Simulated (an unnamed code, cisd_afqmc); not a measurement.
Species: CH$_{4}$FSi, charge 0, doublet. CH4FSi (SMILES F[CH][SiH3], doublet).
B3LYP-D3(BJ)/def2-TZVP minimum from the unnamed code:
```xyz
7

C     -0.8049    -0.2632     0.0757
F     -1.0963    -0.4400    -1.2322
Si     0.8827     0.3278     0.5585
H     -1.6476    -0.5045     0.7144
H      1.9292    -0.6190     0.1028
H      1.1727     1.6550    -0.0361
H      0.8841     0.4184     2.0355
```
Charge 0, spin multiplicity 2.

Total energies in cc-pV(D+d)Z, 19 correlated electrons, 7 frozen orbitals. Radicals and triplets start from unrestricted determinants; spin-orbit coupling is neglected. Correlated methods leave the cores frozen. No relativity. The Monte Carlo rows (phaseless AFQMC, CISD trial, step 0.005/hartree) carry one-sigma bars that omit the constraint's bias. Outlying blocks are dropped, and bars are widened where a walk drifts. Over all cases where full CI ran beside it in this data, AFQMC minus full CI had a median of +0.1 mEh and passed +0.4 mEh in a tenth of the cases.

The bar of a AFQMC/CISD walk is widened from 0.40 to 1.1 mEh, since its halves differ by 2.02 mEh.

```csv
method,program,energy (Eh),minus CCSDT(Q) (mEh)
HF,unnamed code,-428.51657,454.27
MP2,unnamed code,-428.91792,52.92
CCSD,unnamed code,-428.95945,11.39
CCSD(T),unnamed code,-428.96898,1.87
CCSDT(Q),unnamed code,-428.97084,0.00
AFQMC/CISD,cisd_afqmc,-428.9712 ± 0.0011,-0.4 ± 1.1
```

Rough core times of the unnamed code's runs on a shared machine: CCSD(T) under 20 s, CCSDT(Q) 20 min.
